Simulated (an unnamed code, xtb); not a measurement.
PBE against PBE0 for [Cl3Ge]+, multiplicity 1. Each level is taken at its own relaxed geometries (xtb for GFN2-xTB; the unnamed code for the rest; where no basis is named, def2-TZVP; correlated levels with the program's default frozen cores; DFT functionals carry a dispersion term only where D3 is named).

The structure compared is the lowest at PBE0 among those that both levels reach and that pass the checks made (modes over 15 cm⁻¹, clear bonding, no singlet with degenerate open orbitals and, where defined, T1 under 0.022 for singlets or 0.03 for open shells and <S²> within 0.1 of the pure value). Its geometry at PBE0:

```xyz
4

Cl    -1.3816    -1.4838     0.2698
Ge    -0.0001     0.0001     0.0000
Cl    -0.6083     1.9454    -0.1699
Cl     1.9900    -0.4617    -0.0998
```
Charge +1, spin multiplicity 1.

| quantity | GFN2-xTB | PBE | PBE0 | MP2 |
|---|---|---|---|---|
| lost Ge–Cl; formed Cl–Cl (bonds: 1 Cl–Cl, 2 Cl–Ge) (Cs) above Cl3Ge (D3h) (kcal/mol) | - | ___ | 48.7 | 57.9 |
| mean Cl–Ge bond (Å) | 2.058 | ___ | 2.045 | 2.041 |
| highest mode (cm⁻¹) | 426 | ___ | 549 | 563 |
| harmonic zero-point energy (kcal/mol) | 2.23 | ___ | 2.82 | 2.90 |

### Question
Estimate the withheld PBE values from the levels shown.

### Answer

- lost Ge–Cl; formed Cl–Cl (bonds: 1 Cl–Cl, 2 Cl–Ge) (Cs) above Cl3Ge (D3h) (kcal/mol), PBE: 42.5
- mean Cl–Ge bond (Å), PBE: 2.068
- highest mode (cm⁻¹), PBE: 520
- harmonic zero-point energy (kcal/mol), PBE: 2.66

PBE − PBE0: lost Ge–Cl; formed Cl–Cl (bonds: 1 Cl–Cl, 2 Cl–Ge) (Cs) above Cl3Ge (D3h) (kcal/mol) -6.1; mean Cl–Ge bond (Å) +0.023; highest mode (cm⁻¹) -29; harmonic zero-point energy (kcal/mol) -0.16.

A dash: that level gave no like point that passes the checks.

Energy differences are electronic, without zero-point terms. The ab initio and DFT runs are restricted. MP2 started from a stationary point reached with PBE0/def2-TZVP. Only some starts were tried; other isomers or loose complexes may lie lower. Modes are matched by rank, not by symmetry. 

PBE0 is itself an approximate functional, so these are differences between two approximations. Differences are taken before rounding.
Bonds are judged by distance (1.2 times the sum of covalent radii, 1.32 for bridging hydrogen, 1.5 where pieces are held stiffly; atoms across a flat four-ring of two O, N, S or halogen bridges, and doubly bridged s-block atoms, are not joined).
